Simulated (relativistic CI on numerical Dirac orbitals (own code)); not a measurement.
# Radial parameters of Hs21+

Computed by Dirac-Coulomb-Breit CI, orbitals from a KLI potential per configuration, a model potential for QED, unscaled Slater integrals (own radial code, finite nucleus).

Slater integrals F^k, G^k are unscaled and averaged over j, outside the closed core [Kr] 4d10 4f14 5p6 5d10; ζ comes from projecting the Hamiltonian with its Breit term on Σ l·s of the shell.

- 5s²5f⁷6s²: F^2(5f,5f) = 149310, F^4(5f,5f) = 101190, F^6(5f,5f) = 75934, ζ(5f) = 12512 cm⁻¹; <r>(5f) = 0.6866, <r^2>(5f) = 0.5368 (bohr units).
- 5s²5f⁹: F^2(5f,5f) = 148270, F^4(5f,5f) = 100450, F^6(5f,5f) = 75353, ζ(5f) = 12165 cm⁻¹; <r>(5f) = 0.6919, <r^2>(5f) = 0.545 (bohr units).
- 5s²5f⁸6s: F^2(5f,5f) = 148770, F^4(5f,5f) = 100810, F^6(5f,5f) = 75633, ζ(5f) = 12338, G^3(5f,6s) = 58579 cm⁻¹; <r>(5f) = 0.6893, <r^2>(5f) = 0.541, <r>(6s) = 0.9014, <r^2>(6s) = 0.9002 (bohr units).

Averages of the first 5 configurations, taken without configuration mixing, which lowers the lowest level and can move excited configurations by several eV; other configurations of the list can lie among them:

```tsv
Configuration	Parity	States	Average energy above the lowest level (eV)
5s²5f⁷6s²	odd	3432	23.1
5s²5f⁹	odd	2002	77.4
5s²5f⁸6s	even	6006	49.0
5s²5f⁶6s²7s	even	6006	208.4
5s5f⁹6s	odd	8008	690.7
```

Timing: the calculation behind this needed 1.9 s on one thread (processor not recorded).
